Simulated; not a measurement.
Fl60+, configuration [Kr] 4d10 4f8 (not the ground configuration).

Method: non-relativistic Kohn-Sham, r2SCAN, spin-polarised, spherical densities, point nucleus; open shells are filled with parallel spins first (spin-orbit coupling, left out, can overturn this in heavy ions); meta-GGA in the generalised Kohn-Sham scheme; relativity is left out, which matters for an element this heavy; computed with a radial shooting solver on a logarithmic mesh with Libxc functionals.

Energy parts (hartree):
| part | energy |
|---|---|
| total | -40151.7297 |
| kinetic | 40148.2690 |
| electron-nucleus | -88699.5281 |
| Hartree | 8891.5612 |
| exchange-correlation | -492.0318 |

Orbitals (lengths in bohr, moments of r in powers of bohr; r(90%) holds 90 % of the orbital's charge):
orbital  occ.  eigenvalue (hartree)      <r>  r(90%)      <r^2>
1s down     1             -5875.797  0.01325  0.0235  0.0002343
1s up       1             -5875.796  0.01325  0.0235  0.0002343
2s up       1             -1154.862  0.05499  0.0841   0.003539
2s down     1             -1154.823  0.05498  0.0841   0.003538
2p up       3             -1127.758  0.04626  0.0745   0.002585
2p down     3             -1127.732  0.04626  0.0744   0.002584
3s up       1             -389.7451   0.1338   0.194    0.02036
3s down     1             -388.7912   0.1337   0.194    0.02032
3p up       3             -376.1569   0.1262   0.187    0.01838
3p down     3             -375.3085   0.1261   0.187    0.01834
3d up       5             -350.9364   0.1085   0.166    0.01364
3d down     5             -350.3570   0.1083   0.166    0.01359
4s up       1             -177.4045   0.2649   0.373    0.07872
4s down     1             -176.8120   0.2654   0.374    0.07900
4p up       3             -170.7126   0.2605   0.371    0.07667
4p down     3             -170.0828   0.2611   0.372    0.07699
4d up       5             -158.4169   0.2490   0.362    0.07080
4d down     5             -157.6823   0.2498   0.363    0.07118
4f up       7             -142.0455   0.2241   0.333    0.05683
4f down     1             -141.0617   0.2248   0.334    0.05722
5s up       0             -100.5860   0.4538   0.627     0.2296
5s down     0             -100.2390   0.4548   0.629     0.2306
5p up       0             -97.27439   0.4540   0.631     0.2307
5p down     0             -96.91637   0.4551   0.633     0.2318

The highest occupied level is 4f down at -3838.5 eV. The electron density at the nucleus is 1.076e+06 e/bohr^3. Summed over all electrons, <r^2> = 2.094 bohr^2, which gives a Langevin (diamagnetic) susceptibility term of -1.66 x 10^-6 cm^3/mol. Spin moment in Bohr magnetons: 6. The spin density at the nucleus is -16.44 e/bohr^3 (1s 0.02, 2s -7.79, 3s -41.59, 4s 32.92). The density falls to 0.001 e/bohr^3 at r = 0.75 bohr.

Time and hardware: the calculation behind this took 0.11 s of wall time on one thread (processor not recorded).
